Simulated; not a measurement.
A short molecular-dynamics run on `c1c[se]c(-c2ccc(-c3ccc(-c4ccc(-c5ccc[se]5)[se]4)[se]3)[se]2)c1`.

```yaml
crystal:
  periodic: [false, false, false]
  atoms:
    - {symbol: C, position_ang: [-9.092794, -0.567272, -0.116021]}
    - {symbol: C, position_ang: [-9.093476, -0.847355, 1.235175]}
    - {symbol: Se, position_ang: [-7.357947, -0.876783, 1.927246]}
    - {symbol: C, position_ang: [-6.727783, -0.474983, 0.184440]}
    - {symbol: C, position_ang: [-5.325105, -0.320752, -0.115594]}
    - {symbol: C, position_ang: [-4.743893, -0.021126, -1.347859]}
    - {symbol: C, position_ang: [-3.332696, 0.072701, -1.361762]}
    - {symbol: C, position_ang: [-2.687587, -0.144739, -0.143647]}
    - {symbol: C, position_ang: [-1.285749, -0.117377, 0.155360]}
    - {symbol: C, position_ang: [-0.639226, -0.332801, 1.373302]}
    - {symbol: C, position_ang: [0.771463, -0.237284, 1.354703]}
    - {symbol: C, position_ang: [1.351040, 0.061039, 0.120764]}
    - {symbol: C, position_ang: [2.735703, 0.222207, -0.215406]}
    - {symbol: C, position_ang: [3.308758, 0.520161, -1.451862]}
    - {symbol: C, position_ang: [4.719956, 0.617498, -1.476344]}
    - {symbol: C, position_ang: [5.371637, 0.404444, -0.263044]}
    - {symbol: C, position_ang: [6.781041, 0.435496, 0.026296]}
    - {symbol: C, position_ang: [7.434834, 0.219692, 1.236286]}
    - {symbol: C, position_ang: [8.856143, 0.320793, 1.200194]}
    - {symbol: C, position_ang: [9.387767, 0.620479, -0.036786]}
    - {symbol: Se, position_ang: [8.054621, 0.810371, -1.333050]}
    - {symbol: Se, position_ang: [4.098267, 0.035384, 1.094719]}
    - {symbol: Se, position_ang: [-0.003980, 0.251311, -1.196495]}
    - {symbol: Se, position_ang: [-3.976254, -0.514617, 1.200617]}
    - {symbol: C, position_ang: [-7.805862, -0.363945, -0.691919]}
    - {symbol: H, position_ang: [-10.021555, -0.506581, -0.702344]}
    - {symbol: H, position_ang: [-9.955785, -1.038336, 1.885527]}
    - {symbol: H, position_ang: [-5.351145, 0.132541, -2.251124]}
    - {symbol: H, position_ang: [-2.768295, 0.304405, -2.278060]}
    - {symbol: H, position_ang: [-1.200795, -0.563101, 2.291594]}
    - {symbol: H, position_ang: [1.382661, -0.388216, 2.257586]}
    - {symbol: H, position_ang: [2.693553, 0.669525, -2.352250]}
    - {symbol: H, position_ang: [5.276754, 0.847663, -2.397535]}
    - {symbol: H, position_ang: [6.881473, -0.014197, 2.158685]}
    - {symbol: H, position_ang: [9.485055, 0.171571, 2.090040]}
    - {symbol: H, position_ang: [10.444327, 0.746697, -0.303671]}
    - {symbol: H, position_ang: [-7.665123, -0.134512, -1.757741]}
basis:
  gaussian: {orbitals: def2-SVP, fitting: {mean_field: def2-universal-jkfit}}
hamiltonian: {xc: {name: r2SCAN}, dispersion: d3bj}
md: {timestep: 0.5 fs, n_steps: 15, ensemble: nve, temperature: 1000, initial_velocities: maxwell_boltzmann, seed: 236}
scf: {omitted_lower_state_checks: [starts]}
```

```sh
$ dft run in.yaml --threads 2 --pin off --events-out ev --progress --plain --max-ram 22528MiB --backend cuda --devices 0, --max-vram 18GiB
```

```
step  time (fs)  potential energy (eV)  kinetic (eV)  T (K)  conserved (eV)
   0        0.0           -347615.2062        4.5241   1000    -347610.6821
   1        0.5           -347615.1350        4.4540    985    -347610.6810
   2        1.0           -347614.9593        4.2804    946    -347610.6790
   3        1.5           -347614.7105        4.0340    892    -347610.6765
   4        2.0           -347614.4263        3.7520    829    -347610.6743
   5        2.5           -347614.1416        3.4689    767    -347610.6727
   6        3.0           -347613.8817        3.2098    709    -347610.6719
   7        3.5           -347613.6584        2.9864    660    -347610.6720
   8        4.0           -347613.4709        2.7983    619    -347610.6726
   9        4.5           -347613.3093        2.6358    583    -347610.6735
  10        5.0           -347613.1597        2.4853    549    -347610.6744
  11        5.5           -347613.0086        2.3335    516    -347610.6750
  12        6.0           -347612.8474        2.1724    480    -347610.6750
  13        6.5           -347612.6779        2.0037    443    -347610.6742
  14        7.0           -347612.5161        1.8438    408    -347610.6723
  15        7.5           -347612.3927        1.7228    381    -347610.6699
```

Velocities are drawn at the set temperature; a run this short doesn't reach equilibrium.

Frames (Å, forces in eV/Å):

```xyz
37
time=0.0 fs
C    -9.093   -0.567   -0.116   -0.003   -0.028    0.131
C    -9.093   -0.847    1.235    0.013    0.025   -0.110
Se   -7.358   -0.877    1.927   -0.133    0.045   -0.258
C    -6.728   -0.475    0.184   -0.136   -0.001   -0.036
C    -5.325   -0.321   -0.116    0.094    0.025   -0.095
C    -4.744   -0.021   -1.348   -0.049   -0.017    0.064
C    -3.333    0.073   -1.362    0.055   -0.009    0.060
C    -2.688   -0.145   -0.144   -0.088    0.009   -0.072
C    -1.286   -0.117    0.155    0.084   -0.011    0.077
C    -0.639   -0.333    1.373   -0.057    0.010   -0.066
C     0.771   -0.237    1.355    0.053    0.018   -0.067
C     1.351    0.061    0.121   -0.078   -0.022    0.080
C     2.736    0.222   -0.215    0.079    0.023   -0.082
C     3.309    0.520   -1.452   -0.055   -0.018    0.067
C     4.720    0.617   -1.476    0.063   -0.010    0.068
C     5.372    0.404   -0.263   -0.095    0.011   -0.083
C     6.781    0.435    0.026    0.104   -0.010    0.077
C     7.435    0.220    1.236   -0.073    0.010   -0.068
C     8.856    0.321    1.200    0.058    0.031   -0.126
C     9.388    0.620   -0.037   -0.053   -0.027    0.105
Se    8.055    0.810   -1.333    0.023   -0.058    0.276
Se    4.098    0.035    1.095   -0.005    0.048   -0.229
Se   -0.004    0.251   -1.196    0.005   -0.047    0.226
Se   -3.976   -0.515    1.201   -0.006    0.051   -0.239
C    -7.806   -0.364   -0.692    0.082   -0.002    0.033
H   -10.022   -0.507   -0.702    0.198   -0.013    0.127
H    -9.956   -1.038    1.886    0.182    0.041   -0.145
H    -5.351    0.133   -2.251    0.128   -0.032    0.191
H    -2.768    0.304   -2.278   -0.117   -0.048    0.191
H    -1.201   -0.563    2.292    0.115    0.048   -0.193
H     1.383   -0.388    2.258   -0.125    0.032   -0.190
H     2.694    0.670   -2.352    0.126   -0.031    0.188
H     5.277    0.848   -2.398   -0.114   -0.048    0.193
H     6.881   -0.014    2.159    0.111    0.048   -0.193
H     9.485    0.172    2.090   -0.133    0.032   -0.191
H    10.444    0.747   -0.304   -0.226   -0.028    0.065
H    -7.665   -0.135   -1.758   -0.027   -0.048    0.224
37
time=1.5 fs
C    -9.101   -0.562   -0.126   -0.921    0.145    0.517
C    -9.091   -0.867    1.241    0.945    0.439   -1.504
Se   -7.369   -0.881    1.926    0.261   -0.026   -0.109
C    -6.718   -0.470    0.201   -0.401    0.127   -0.353
C    -5.318   -0.310   -0.099    0.358    0.138   -0.942
C    -4.725   -0.018   -1.354    0.048   -0.377    1.768
C    -3.319    0.063   -1.363   -0.134   -0.223    0.467
C    -2.695   -0.170   -0.130    1.038    0.402   -0.434
C    -1.266   -0.103    0.163   -1.207   -0.174   -0.777
C    -0.632   -0.334    1.363   -0.206    0.016    0.374
C     0.758   -0.227    1.366    1.322    0.080   -1.153
C     1.367    0.071    0.124   -1.390   -0.118    0.492
C     2.735    0.230   -0.192    0.788    0.261   -1.195
C     3.317    0.527   -1.448    0.247   -0.096    0.925
C     4.723    0.603   -1.480    0.211   -0.078    0.416
C     5.380    0.399   -0.272   -0.508   -0.121    0.154
C     6.780    0.428    0.003    0.395   -0.182    1.271
C     7.419    0.214    1.246    0.207    0.045    0.002
C     8.844    0.315    1.196    1.777    0.149    0.539
C     9.401    0.624   -0.049    0.423   -0.196    0.568
Se    8.054    0.813   -1.333    0.233   -0.050    0.035
Se    4.096    0.037    1.099    0.365    0.066   -0.175
Se   -0.008    0.248   -1.204    0.329    0.042    0.369
Se   -3.976   -0.511    1.199    0.019   -0.011    0.089
C    -7.791   -0.342   -0.687   -0.668   -0.282    0.122
H   -10.114   -0.437   -0.670    1.786   -0.281    0.590
H    -9.874   -1.066    1.937   -0.956   -0.118    0.335
H    -5.319    0.110   -2.229   -0.562    0.165   -0.841
H    -2.766    0.271   -2.283    0.096    0.030    0.084
H    -1.222   -0.579    2.242   -0.010   -0.063    0.316
H     1.430   -0.424    2.200   -0.227    0.019    0.414
H     2.762    0.740   -2.349   -0.596   -0.056   -0.328
H     5.323    0.798   -2.375   -0.266    0.071   -0.122
H     6.904   -0.001    2.223    0.204    0.167   -1.053
H     9.582    0.196    2.092   -1.615    0.098   -1.391
H    10.506    0.722   -0.294   -1.465   -0.067    0.221
H    -7.661   -0.145   -1.763    0.078    0.059    0.307
37
time=3.0 fs
C    -9.110   -0.557   -0.136   -0.950    0.289    1.210
C    -9.087   -0.887    1.244    0.980    0.649   -2.100
Se   -7.380   -0.885    1.924    0.688   -0.086    0.034
C    -6.709   -0.464    0.216   -0.617    0.256   -0.680
C    -5.310   -0.298   -0.083    0.465    0.196   -1.575
C    -4.706   -0.016   -1.357   -0.216   -0.541    2.566
C    -3.306    0.054   -1.363   -0.270   -0.411    0.838
C    -2.700   -0.195   -0.117    1.960    0.784   -0.824
C    -1.248   -0.089    0.169   -2.271   -0.333   -1.525
C    -0.625   -0.335    1.354   -0.451   -0.039    0.908
C     0.747   -0.217    1.375    2.603    0.061   -1.690
C     1.380    0.080    0.128   -2.469   -0.161    0.725
C     2.735    0.238   -0.171    1.333    0.456   -2.079
C     3.325    0.534   -1.443    0.201   -0.083    1.130
C     4.726    0.589   -1.483    0.374   -0.126    0.637
C     5.388    0.394   -0.281   -0.829   -0.249    0.413
C     6.781    0.420   -0.018    0.601   -0.309    2.278
C     7.404    0.209    1.255    0.830    0.187   -0.355
C     8.834    0.310    1.192    2.573    0.398    0.289
C     9.415    0.626   -0.060    0.047   -0.438    1.130
Se    8.054    0.815   -1.333    0.446   -0.040   -0.184
Se    4.093    0.039    1.102    0.718    0.072   -0.090
Se   -0.012    0.245   -1.211    0.613    0.136    0.476
Se   -3.975   -0.508    1.198    0.049   -0.072    0.448
C    -7.778   -0.320   -0.683   -1.282   -0.558    0.381
H   -10.169   -0.373   -0.625    2.402   -0.507    0.503
H    -9.811   -1.095    1.994   -1.290   -0.114    0.254
H    -5.299    0.092   -2.223   -0.801    0.231   -1.192
H    -2.762    0.239   -2.287    0.275    0.092   -0.020
H    -1.244   -0.597    2.199   -0.044   -0.139    0.631
H     1.473   -0.460    2.151   -0.468    0.045    0.696
H     2.819    0.809   -2.351   -0.935   -0.130   -0.361
H     5.364    0.749   -2.354   -0.415    0.167   -0.365
H     6.930    0.016    2.265    0.035    0.151   -1.373
H     9.646    0.223    2.067   -2.283   -0.015   -1.519
H    10.537    0.697   -0.280   -1.779    0.000    0.150
H    -7.656   -0.154   -1.761    0.177    0.181    0.234
37
time=4.5 fs
C    -9.122   -0.552   -0.143   -0.089    0.303    1.993
C    -9.082   -0.905    1.243    0.162    0.583   -1.649
Se   -7.390   -0.890    1.922    1.115   -0.140    0.181
C    -6.700   -0.458    0.231   -0.776    0.382   -1.006
C    -5.302   -0.286   -0.071    0.405    0.198   -1.972
C    -4.688   -0.014   -1.355   -1.136   -0.507    2.016
C    -3.293    0.043   -1.362   -0.250   -0.540    1.014
C    -2.702   -0.218   -0.106    2.592    1.121   -1.196
C    -1.234   -0.076    0.172   -2.985   -0.507   -1.980
C    -0.619   -0.336    1.347   -0.837   -0.160    1.501
C     0.741   -0.207    1.381    3.625   -0.075   -1.754
C     1.389    0.090    0.134   -3.086   -0.141    0.746
C     2.737    0.247   -0.153    1.567    0.585   -2.670
C     3.333    0.541   -1.436   -0.221    0.132    0.608
C     4.730    0.574   -1.484    0.550   -0.133    0.633
C     5.394    0.389   -0.289   -0.997   -0.367    0.696
C     6.782    0.411   -0.035    0.709   -0.388    3.046
C     7.390    0.204    1.264    1.720    0.411   -1.224
C     8.829    0.306    1.189    2.412    0.660   -0.551
C     9.428    0.628   -0.069   -1.194   -0.676    1.656
Se    8.054    0.817   -1.333    0.648   -0.037   -0.353
Se    4.091    0.041    1.106    1.030    0.071    0.006
Se   -0.015    0.241   -1.218    0.848    0.228    0.560
Se   -3.974   -0.504    1.197    0.106   -0.129    0.810
C    -7.767   -0.299   -0.677   -1.720   -0.804    0.724
H   -10.174   -0.319   -0.570    2.035   -0.566    0.041
H    -9.775   -1.126    2.055   -0.823    0.110   -0.611
H    -5.294    0.078   -2.241   -0.289    0.162   -0.435
H    -2.752    0.208   -2.291    0.325    0.114    0.013
H    -1.266   -0.617    2.170    0.135   -0.114    0.609
H     1.505   -0.495    2.116   -0.798    0.141    0.713
H     2.856    0.874   -2.361   -0.853   -0.379    0.198
H     5.396    0.704   -2.342   -0.580    0.229   -0.462
H     6.957    0.037    2.279   -0.351    0.026   -1.055
H     9.662    0.249    2.009   -2.118   -0.196   -0.841
H    10.532    0.672   -0.263   -1.124    0.113   -0.086
H    -7.647   -0.159   -1.755    0.244    0.290    0.080
37
time=6.0 fs
C    -9.133   -0.545   -0.147    1.745    0.054    2.830
C    -9.076   -0.922    1.240   -0.682    0.457   -0.976
Se   -7.401   -0.894    1.920    1.510   -0.195    0.336
C    -6.694   -0.452    0.243   -0.876    0.495   -1.296
C    -5.293   -0.274   -0.062    0.207    0.154   -2.154
C    -4.672   -0.014   -1.350   -2.073   -0.418    1.002
C    -3.281    0.032   -1.359   -0.122   -0.611    0.970
C    -2.699   -0.239   -0.096    2.882    1.387   -1.502
C    -1.225   -0.064    0.171   -3.273   -0.729   -2.003
C    -0.615   -0.338    1.342   -1.178   -0.254    1.881
C     0.741   -0.197    1.384    3.969   -0.283   -1.596
C     1.393    0.099    0.140   -3.109   -0.057    0.551
C     2.743    0.257   -0.140    1.413    0.631   -2.965
C     3.341    0.548   -1.428   -0.686    0.411   -0.040
C     4.735    0.559   -1.485    0.651   -0.099    0.436
C     5.398    0.382   -0.295   -0.984   -0.469    0.991
C     6.784    0.402   -0.047    0.706   -0.416    3.534
C     7.379    0.199    1.270    2.659    0.649   -2.443
C     8.828    0.302    1.185    1.097    0.873   -2.007
C     9.440    0.629   -0.075   -3.072   -0.838    2.040
Se    8.054    0.819   -1.333    0.809   -0.046   -0.461
Se    4.089    0.043    1.110    1.283    0.064    0.087
Se   -0.019    0.238   -1.226    1.034    0.314    0.642
Se   -3.974   -0.501    1.196    0.204   -0.174    1.134
C    -7.760   -0.279   -0.671   -1.958   -0.989    0.987
H   -10.137   -0.278   -0.515    0.584   -0.320   -0.717
H    -9.756   -1.156    2.103   -0.324    0.342   -1.488
H    -5.295    0.067   -2.269    0.389    0.088    0.586
H    -2.735    0.180   -2.294    0.238    0.105    0.187
H    -1.285   -0.640    2.153    0.433   -0.012    0.392
H     1.521   -0.526    2.097   -0.988    0.257    0.668
H     2.875    0.932   -2.366   -0.645   -0.681    0.809
H     5.415    0.664   -2.339   -0.718    0.266   -0.438
H     6.976    0.057    2.271   -0.820   -0.144   -0.252
H     9.633    0.270    1.935   -0.889   -0.388    0.701
H    10.504    0.649   -0.248    0.329    0.209   -0.403
H    -7.633   -0.158   -1.747    0.255    0.367   -0.023
37
time=7.5 fs
C    -9.141   -0.539   -0.145    4.001   -0.447    3.504
C    -9.071   -0.938    1.234   -1.142    0.434   -0.677
Se   -7.410   -0.899    1.919    1.867   -0.252    0.494
C    -6.688   -0.444    0.253   -0.913    0.584   -1.503
C    -5.283   -0.262   -0.057   -0.087    0.073   -2.141
C    -4.660   -0.014   -1.343   -2.438   -0.350    0.314
C    -3.269    0.019   -1.354   -0.037   -0.647    0.828
C    -2.691   -0.258   -0.090    2.801    1.572   -1.701
C    -1.223   -0.053    0.167   -3.112   -1.008   -1.568
C    -0.612   -0.340    1.341   -1.222   -0.199    1.788
C     0.749   -0.187    1.384    3.413   -0.506   -1.357
C     1.391    0.107    0.148   -2.553    0.082    0.150
C     2.751    0.269   -0.133    0.913    0.596   -2.991
C     3.348    0.555   -1.420   -0.945    0.555   -0.335
C     4.741    0.544   -1.484    0.577   -0.030    0.158
C     5.401    0.375   -0.300   -0.805   -0.553    1.275
C     6.788    0.392   -0.052    0.585   -0.391    3.686
C     7.373    0.196    1.272    3.260    0.788   -3.370
C     8.829    0.300    1.177   -1.004    0.961   -3.688
C     9.446    0.628   -0.077   -4.429   -0.869    2.105
Se    8.054    0.821   -1.333    0.881   -0.071   -0.525
Se    4.088    0.045    1.114    1.464    0.055    0.132
Se   -0.022    0.235   -1.232    1.172    0.390    0.736
Se   -3.973   -0.497    1.195    0.346   -0.203    1.382
C    -7.755   -0.262   -0.662   -1.973   -1.098    1.042
H   -10.089   -0.242   -0.475   -1.439    0.208   -1.512
H    -9.745   -1.178    2.121   -0.176    0.433   -1.823
H    -5.289    0.059   -2.284    0.711    0.069    1.115
H    -2.714    0.154   -2.293    0.091    0.094    0.369
H    -1.295   -0.663    2.144    0.646    0.085    0.218
H     1.516   -0.552    2.092   -0.895    0.331    0.672
H     2.880    0.975   -2.354   -0.521   -0.847    1.025
H     5.420    0.629   -2.345   -0.757    0.288   -0.366
H     6.977    0.075    2.257   -1.103   -0.259    0.430
H     9.588    0.284    1.877    1.112   -0.517    2.729
H    10.482    0.630   -0.242    1.518    0.245   -0.615
H    -7.613   -0.149   -1.739    0.192    0.403    0.021
```

Run time 2.6 min (2 threads of AMD EPYC 7R13 on a shared host and a share (18 GiB) of an NVIDIA H100 80GB HBM3).
